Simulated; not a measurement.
Reactions of C₃H₅BrO, SMILES `O=CCCBr`.

Computed with an electronic-structure code on PBE0-D4/def2-TZVP structures; ΔE is electronic, products minus reactants. CCSD(T)/CBS is the MP2 limit (def2-TZVPP, def2-QZVPP) plus CCSD(T) − MP2 in def2-TZVPP, frozen cores. This one scheme is used for every species. Double bonds are as drawn, so ΔE can hold a change between cis and trans. For Br outer-core shells are correlated without core-valence functions, which leaves a few kJ/mol of doubt a bond. Scalar relativity is left out up to krypton. One conformer a species, not always the lowest.

| reaction | CCSD/CBS(def2) (kJ/mol) | HF/CBS(def2) (kJ/mol) | CCSD(T)/CBS(def2) (kJ/mol) |
| --- | --- | --- | --- |
| `O=CCCBr` + NH₃ → `NCCC=O` + HBr | 23 | 13 | 25 |
| `O=CCCBr` → `C/C(O)=C/Br` | 5 | 20 | 2 |
| `O=CCCBr` + `C=N` → `C=NC=O` + `CCBr` | -18 | -27 | -19 |
| `O=CCCBr` + H₂O → `O=CCO` + `CBr` | 46 | 25 | 47 |
| `O=CCCBr` + H₂ → `CCBr` + `C=O` | -37 | -55 | -32 |
| `O=CCCBr` → `C=C(Br)OC` | 85 | 95 | 82 |
| `O=CCCBr` → `O/C=C\CBr` | 29 | 38 | 28 |
| `O=CCCBr` → `OC/C=C/Br` | 53 | 63 | 52 |
| `O=CCCBr` + H₂ → `CC=O` + `CBr` | -64 | -88 | -59 |
| `O=CCCBr` + `N=C[SiH3]` → `N=C[SiH2]CBr` + `CC=O` | -39 | -35 | -39 |

Largest T1 diagnostic: 0.016, for `C=NC=O`.

Wall-clock times of runs on species here (2 to 12 atoms): PBE0-D4/def2-TZVPP single point (19 runs), 0.05 to 11 s each; CCSD(T)/def2-TZVPP single point (19 runs), 0.1 s to 6.1 min each. They ran on 2 to 4 threads of various AMD EPYC and Arm Neoverse processors (where recorded). Some hosts were shared, and the program was a development build.
